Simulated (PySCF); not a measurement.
Excitation energy of Cm²⁺ by level of theory

Cm²⁺ [Rn] 5f8 (7F) → Cm²⁺ [Rn] 5f7 7s1 (9S), as a difference of total energies. Computed with PySCF 2.14 in cc-pVDZ-X2C, with the spin-free X2C one-electron Hamiltonian (Gaussian nucleus). Correlated levels: valence: [Xe] 4f14 5d10 frozen; valence and next inner shell: [Kr] 4d10 4f14 frozen. The calculations carry no spin-orbit coupling.

```json
{"method": "UHF", "excitation energy (eV)": "-1.730"}
{"method": "LDA", "excitation energy (eV)": "1.159"}
{"method": "PBE", "excitation energy (eV)": "1.157"}
{"method": "PBE0", "excitation energy (eV)": "0.719"}
{"method": "r2SCAN", "excitation energy (eV)": "0.972"}
{"method": "MP2 (valence)", "excitation energy (eV)": "0.038"}
{"method": "SCS-MP2 (valence)", "excitation energy (eV)": "0.287"}
{"method": "MP2 (valence and next inner shell)", "excitation energy (eV)": "0.029"}
{"method": "SCS-MP2 (valence and next inner shell)", "excitation energy (eV)": "0.134"}
```

Question: How much does correlation contribute at MP2 (valence and next inner shell)?

Answer: 0.029 − (-1.730) = 1.759 eV, measured against UHF.

A first-order spin-orbit estimate (lowest level to lowest level, LS coupling) adds 0.590 eV.

The basis was made for the ground configuration and has no added diffuse functions, so the excitation energy can come out too high.
